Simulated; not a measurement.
Values are calculated unless marked as measured or tabulated.
Cn, 112 electrons, occupied as [Rn] 5f14 6d9.75 7s2 7p0.25 (fractional occupations, a model configuration).

Level of theory: scalar-relativistic Kohn-Sham, BLYP, spin-polarised, spherical densities, finite nucleus; open shells are filled with parallel spins first (spin-orbit coupling, left out, can overturn this in heavy ions); Fermi nuclear charge, rms radius 6.07 fm (estimated from 0.836 A^(1/3) + 0.57 fm) (a radial shooting solver on a logarithmic mesh with Libxc functionals).

Energy parts (hartree):
part                        energy
total                  -46910.6618
kinetic                 62075.0688
electron-nucleus      -125015.6891
Hartree                 16714.1662
exchange-correlation     -684.2077

Orbitals (lengths in bohr, moments of r in powers of bohr; <r^-3> diverges for s and p1/2; r(90%) holds 90 % of the orbital's charge):
orbital,occ.,eigenvalue (hartree),<1/r>,<r^-3>,r(90%)
1s up,1,-7061.793,187.1,-,0.0187
1s down,1,-7061.793,187.1,-,0.0187
2s up,1,-1437.391,44.17,-,0.0652
2s down,1,-1437.390,44.17,-,0.0652
2p up,3,-1080.128,31.38,116200,0.0684
2p down,3,-1080.128,31.38,116200,0.0684
3s up,1,-384.9879,15.73,-,0.159
3s down,1,-384.9877,15.73,-,0.159
3p up,3,-289.6818,12.28,30570,0.176
3p down,3,-289.6816,12.28,30570,0.176
3d up,5,-231.7477,11.04,2682,0.167
3d down,5,-231.7475,11.04,2682,0.167
4s up,1,-109.7271,6.875,-,0.328
4s down,1,-109.7268,6.875,-,0.328
4p up,3,-78.89316,5.581,8872,0.371
4p down,3,-78.89289,5.581,8872,0.371
4d up,5,-56.85585,4.990,733.9,0.392
4d down,5,-56.85553,4.990,733.9,0.392
4f up,7,-36.39230,4.629,172.2,0.384
4f down,7,-36.39199,4.629,172.2,0.384
5s up,1,-28.29689,3.256,-,0.637
5s down,1,-28.29618,3.256,-,0.637
5p up,3,-18.03876,2.659,2533,0.742
5p down,3,-18.03813,2.659,2533,0.742
5d up,5,-10.02485,2.269,184.9,0.852
5d down,5,-10.02422,2.269,184.9,0.852
6s up,1,-5.02570,1.477,-,1.30
6s down,1,-5.02336,1.478,-,1.30
5f up,7,-2.70227,1.828,31.40,1.07
5f down,7,-2.70118,1.829,31.40,1.07
6p up,3,-2.28651,1.130,501.2,1.66
6p down,3,-2.28239,1.130,501.7,1.66
7s up,1,-0.36616,0.5217,-,3.60
7s down,1,-0.36107,0.5213,-,3.61
6d up,5,-0.32982,0.7492,19.70,2.66
6d down,4.75,-0.32450,0.7493,19.71,2.66
7p up,0.25,-0.04906,0.2731,19.82,7.48

The highest occupied level is 7p up at -1.335 eV. The density falls to 0.001 e/bohr^3 at r = 4.38 bohr. Summed over all electrons, <r^2> = 83.06 bohr^2, which gives a Langevin (diamagnetic) susceptibility term of -65.8 x 10^-6 cm^3/mol. The electron density at the nucleus is 4.056e+07 e/bohr^3 (large components only). The spin density at the nucleus is -6.327 e/bohr^3 (1s -0.186, 2s -0.782, 3s 0.376, 4s 0.553, 5s -0.050, 6s -9.583, 7s 3.345).

The run behind this took 0.45 s on one thread (processor not recorded).
